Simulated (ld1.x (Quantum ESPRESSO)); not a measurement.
**Scattering properties, PAW potential for Bi**

| Item | Value |
| --- | --- |
| Element | bismuth |
| Generator | ld1.x (Quantum ESPRESSO) 7.5 |
| Type | PAW |
| Functional | BLYP |
| Relativity | fully relativistic |
| Frozen core | [Xe] 4f14 |
| Valence charge | 15 |
| Reference configuration | 5d10 6s2 6p3 |
| Partial waves | 6s (bound): rcut 1.90, rcutus 2.05 bohr; 6s channel at 4.1 Ry: rcut 1.90, rcutus 2.05 bohr; 6p (bound): rcut 2.35, rcutus 2.75 bohr; 6p channel at 1.35 Ry: rcut 2.35, rcutus 2.75 bohr; 5d (bound): rcut 0.85, rcutus 1.10 bohr; 5d channel at -1.2 Ry: rcut 0.85, rcutus 1.10 bohr |
| Local potential | all-electron potential smoothed inside 1.75 bohr (lloc = -1) |
| Core correction | a·sin(br)/r model core, default radius (ld1.x builds one for every PAW set, though the input has nlcc=.false.) |
| Augmentation charge | PSQ, inside the norm-conserving radii |

Open shells are filled in proportion to 2j + 1 (rel_dist='average').

The phase is arctan(r·u′/u) with u = r·R(r), unwrapped; energies in Ry, scanned from -4 to 5 Ry. A pole is an energy at which the radial function vanishes at the test radius. The pseudo phase is shifted by a multiple of π to meet the all-electron one at the reference energy, and phase errors are pseudo minus all-electron; the curves can meet again beyond the range given. Levels narrower than the energy grid can be missing from the lists of poles.

```
channel  radius (bohr)  reference energy (Ry)  poles, all-electron  poles, pseudo  unbroken range about the reference energy with phases within 0.05 rad  phase error 1 Ry above the reference energy (rad)
      s           3.00                  -1.05                -0.51          -0.51                                                        the whole range                                             -0.000
   p1/2           3.00                  -0.43                 0.52     0.51, 3.55                                                              below 2.6                                             -0.000
   p3/2           3.00                  -0.29                 1.01     1.01, 2.12                                                              below 2.1                                             -0.000
   d3/2           3.00                  -2.10          -2.06, 2.98    -2.07, 1.67                                       not even at the reference energy                                             -0.006
   d5/2           3.00                  -1.87          -1.83, 3.12    -1.84, 1.56                                                           -1.9 to -0.2                                             -0.010
```

The ghost test of this file was not conclusive.

Phases in the s channel:

| E (Ry) | all-electron | pseudo |
| --- | --- | --- |
| -4.00 | 1.378 | 1.378 |
| -3.76 | 1.369 | 1.369 |
| -3.52 | 1.359 | 1.358 |
| -3.28 | 1.346 | 1.346 |
| -3.04 | 1.331 | 1.331 |
| -2.80 | 1.312 | 1.312 |
| -2.56 | 1.287 | 1.287 |
| -2.32 | 1.252 | 1.252 |
| -2.08 | 1.199 | 1.199 |
| -1.84 | 1.107 | 1.107 |
| -1.60 | 0.904 | 0.903 |
| -1.36 | 0.240 | 0.237 |
| -1.12 | -0.958 | -0.960 |
| -0.88 | -1.372 | -1.373 |
| -0.64 | -1.522 | -1.523 |
| -0.40 | -1.603 | -1.603 |
| -0.16 | -1.658 | -1.658 |
| 0.08 | -1.702 | -1.702 |
| 0.32 | -1.742 | -1.742 |
| 0.56 | -1.784 | -1.784 |
| 0.80 | -1.831 | -1.832 |
| 1.04 | -1.890 | -1.890 |
| 1.28 | -1.969 | -1.970 |
| 1.52 | -2.088 | -2.090 |
| 1.76 | -2.289 | -2.292 |
| 2.00 | -2.661 | -2.665 |
| 2.24 | -3.269 | -3.274 |
| 2.48 | -3.829 | -3.832 |
| 2.72 | -4.147 | -4.149 |
| 2.96 | -4.320 | -4.321 |
| 3.20 | -4.424 | -4.425 |
| 3.44 | -4.493 | -4.493 |
| 3.68 | -4.542 | -4.542 |
| 3.92 | -4.579 | -4.579 |
| 4.16 | -4.609 | -4.609 |
| 4.40 | -4.632 | -4.633 |
| 4.64 | -4.653 | -4.653 |
| 4.88 | -4.670 | -4.670 |

Cost: the run behind this took 3.7 s on one thread (processor not recorded).
